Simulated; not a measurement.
Reactions of `CC(O)Br`.

Computed with an electronic-structure code on PBE0-D4/def2-TZVP structures; ΔE is electronic, products minus reactants. CBS: MP2 limit from def2 TZ/QZ plus the TZ coupled-cluster correction, frozen cores. This one scheme is used for every species, atoms too. For atomizations the MP2-based limit and the directly extrapolated one differ by several kJ/mol either way, and by 10 to 25 for some Ge, Se and Sn compounds, so smaller differences from it don't rank the levels. DFT in def2-TZVPP. No spin–orbit coupling; open shells (•) take unrestricted orbitals. Spin–orbit coupling would lower the free atoms: a little for C, O; clearly for Br. Bonds to Br are less sure, by a few kJ/mol each and by 10 to 20 or more in all where they break to atoms, as the def2 sets lack core-valence functions. Scalar relativity is left out up to krypton. One conformer a species, not always the lowest.

```
                                    reaction  CCSD/CBS(def2) (kcal/mol)  PBE-D4 (kcal/mol)  PBE0-D4 (kcal/mol)  ωB97X-V (kcal/mol)
`CC(O)Br` + `C[SiH3]` → `C[SiH2]C(C)O` + HBr                       -1.8               -0.2                -1.0                -1.3
          `CC(O)Br` + HCl → `OC(Cl)Br` + CH₄                        9.0                5.3                 7.1                 7.5
        `CC(O)Br` + CH₃OH → `COC(O)Br` + CH₄                        2.7                0.6                 1.3                 0.4
          `CC(O)Br` → Br• + 2 C• + 5 H• + O•                      772.9              803.4               786.8               782.9
           `CC(O)Br` + H–F → `CC(F)Br` + H₂O                        2.3                2.4                 2.6                 1.3
        `CC(O)Br` + `C=N` → `C=NC(C)O` + HBr                       -2.0               -0.5                -1.5                -2.3
               `CC(O)Br` + H₂ → `CCBr` + H₂O                      -22.1              -17.0               -19.1               -18.9
```

Question: Give the CCSD(T)/CBS values in the same order. (Estimate.)

Answer: Computed: -1.6, 8.3, 2.2, 785.5, 2.7, -1.7, -20.9 kcal/mol.

Largest T1 diagnostic: 0.012, for `C=N`.

Wall times of runs on species here (2 to 15 atoms): PBE0-D4/def2-TZVPP single point (16 runs), 0.05 to 4.3 s each; PBE-D4/def2-TZVPP single point (16 runs), 0.1 to 3.6 s each; wB97X-V/def2-TZVPP single point (16 runs), 0.15 to 11 s each; CCSD(T)/def2-TZVPP single point (16 runs), 0.1 s to 18 min each; PBE0-D4/def2-TZVP relaxation (16 runs), 0.15 to 36 s each; PBE0-D4/def2-TZVP vibrational analysis (15 runs), 0.15 s to 4.8 min each. They ran on 2 to 4 threads of various AMD EPYC, Arm Neoverse and Intel Xeon processors (where recorded). Some hosts were shared, and the program was a development build.
